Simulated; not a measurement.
Results of a calculation; reference values are marked as such.
Species: In7+. Configuration: [Ar] 3d9 4s2 4p6 4d7 (not the ground configuration).

Level of theory: scalar-relativistic Kohn-Sham, PBEsol, spin-polarised, spherical densities, finite nucleus; open shells are filled with parallel spins first (spin-orbit coupling, left out, can overturn this in heavy ions); Fermi nuclear charge, rms radius 4.6156 fm (a radial shooting solver on a logarithmic mesh with Libxc functionals).

Energy parts (eV):
total: -159147.219
kinetic: 165906.789
electron-nucleus: -379360.437
Hartree: 58430.324
exchange-correlation: -4123.895

Orbitals (lengths in bohr, moments of r in powers of bohr):
\begin{tabular}{lrrr}
orbital & occ. & eigenvalue (eV) & <r^2> \\ \hline
1s up & 1 & -27892.25 & 0.001196 \\
1s down & 1 & -27892.20 & 0.001196 \\
2s up & 1 & -4310.821 & 0.01948 \\
2s down & 1 & -4307.718 & 0.01946 \\
2p up & 3 & -3885.958 & 0.01536 \\
2p down & 3 & -3883.573 & 0.01535 \\
3s up & 1 & -930.4109 & 0.1370 \\
3s down & 1 & -927.3632 & 0.1371 \\
3p up & 3 & -791.5124 & 0.1372 \\
3p down & 3 & -788.3758 & 0.1373 \\
3d up & 5 & -578.0592 & 0.1209 \\
3d down & 4 & -574.2506 & 0.1211 \\
4s up & 1 & -237.3985 & 0.7477 \\
4s down & 1 & -233.8508 & 0.7492 \\
4p up & 3 & -193.7442 & 0.8536 \\
4p down & 3 & -190.2304 & 0.8571 \\
4d up & 5 & -128.6205 & 1.116 \\
4d down & 2 & -125.2473 & 1.130 \\
\end{tabular}

The highest occupied level is 4d down at -125.25 eV. The electron density at the nucleus is 1.793e+05 e/bohr^3 (large components only). Summed over all electrons, <r^2> = 16.79 bohr^2, which gives a Langevin (diamagnetic) susceptibility term of -13.3 x 10^-6 cm^3/mol.

Run time: the run behind this took 0.27 s on one thread (processor not recorded).
